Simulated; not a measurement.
The numbers below are computed, except where a source is named.
No XI, 92 electrons, occupied as [Rn] 5f6 (the NIST ground configuration). Level of theory: Dirac Kohn-Sham, PBE, spin-unpolarised, spherical densities, finite nucleus; open shells fill j = l - 1/2 first; Fermi nuclear charge, rms radius 5.9 fm (estimated from 0.836 A^(1/3) + 0.57 fm) (a radial shooting solver on a logarithmic mesh with Libxc functionals).

Unscreened Slater integrals over Kohn-Sham orbitals (hartree). Large and small components are both included. Empty in this configuration: 5f7/2.

\begin{tabular}{lr}
integral & value \\ \hline
F0(6p3/2,6p3/2) & 0.68428 \\
F2(6p3/2,6p3/2) & 0.37844 \\
F0(6p3/2,5f5/2) & 0.79198 \\
F2(6p3/2,5f5/2) & 0.33055 \\
G2(6p3/2,5f5/2) & 0.15347 \\
G4(6p3/2,5f5/2) & 0.12595 \\
F0(6p3/2,6p1/2) & 0.72319 \\
G2(6p3/2,6p1/2) & 0.36413 \\
F0(6p3/2,6s1/2) & 0.73987 \\
G1(6p3/2,6s1/2) & 0.43557 \\
F0(6p3/2,5f7/2) & 0.78896 \\
F2(6p3/2,5f7/2) & 0.33396 \\
G2(6p3/2,5f7/2) & 0.16039 \\
G4(6p3/2,5f7/2) & 0.13063 \\
F0(5f5/2,5f5/2) & 1.0678 \\
F2(5f5/2,5f5/2) & 0.54958 \\
F4(5f5/2,5f5/2) & 0.36774 \\
F0(5f5/2,6p1/2) & 0.86974 \\
G2(5f5/2,6p1/2) & 0.23959 \\
F0(5f5/2,6s1/2) & 0.90712 \\
G3(5f5/2,6s1/2) & 0.24109 \\
F0(5f5/2,5f7/2) & 1.0588 \\
F2(5f5/2,5f7/2) & 0.54507 \\
F4(5f5/2,5f7/2) & 0.36467 \\
G2(5f5/2,5f7/2) & 0.54391 \\
G4(5f5/2,5f7/2) & 0.36401 \\
G6(5f5/2,5f7/2) & 0.27088 \\
F0(6p1/2,6p1/2) & 0.77468 \\
F0(6p1/2,6s1/2) & 0.79729 \\
G1(6p1/2,6s1/2) & 0.55586 \\
F0(6p1/2,5f7/2) & 0.86566 \\
G4(6p1/2,5f7/2) & 0.19086 \\
F0(6s1/2,6s1/2) & 0.82283 \\
F0(6s1/2,5f7/2) & 0.90242 \\
G3(6s1/2,5f7/2) & 0.24800 \\
F0(5f7/2,5f7/2) & 1.0501 \\
F2(5f7/2,5f7/2) & 0.54099 \\
F4(5f7/2,5f7/2) & 0.36199 \\
F6(5f7/2,5f7/2) & 0.26937 \\
\end{tabular}

The calculation behind this took 0.2 s (wall time) on one thread (processor not recorded).
